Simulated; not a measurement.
Isoelectronic series with 57 electrons, each ion in its NIST ground configuration. Method: scalar-relativistic Kohn-Sham, PBE, spin-unpolarised, spherical densities, finite nucleus; Fermi nuclear charge, rms radius of each element as measured or else 0.836 A^(1/3) + 0.57 fm; computed with a radial shooting solver on a logarithmic mesh with Libxc functionals. Total energies (hartree) and orbital eigenvalues (hartree):

ion            configuration  E (hartree)         4d         4p         4s         3d
La              [Xe] 5d1 6s2   -8492.9117   -3.81643   -7.34988   -9.79132  -30.19008
Tb8+   [Kr] 4d10 4f7 5s2 5p2  -11690.3126  -10.00476  -14.93616  -18.52221  -49.78747
Ta16+         [Kr] 4d10 4f11  -15510.8335  -20.80948  -27.46344  -32.64977  -76.67327
Tl24+         [Kr] 4d10 4f11  -19993.4924  -37.08213  -45.88689  -53.42702  -112.4411
Ac32+         [Kr] 4d10 4f11  -25188.3023  -57.67230  -69.06148  -79.98865  -155.7718
Bk40+         [Kr] 4d10 4f11  -31170.2676  -82.52723  -97.04453  -112.8847  -206.6147

Run times: 6 timed runs behind this took 0.14 to 0.17 s of wall time each (median 0.15 s), on one thread (processor not recorded).
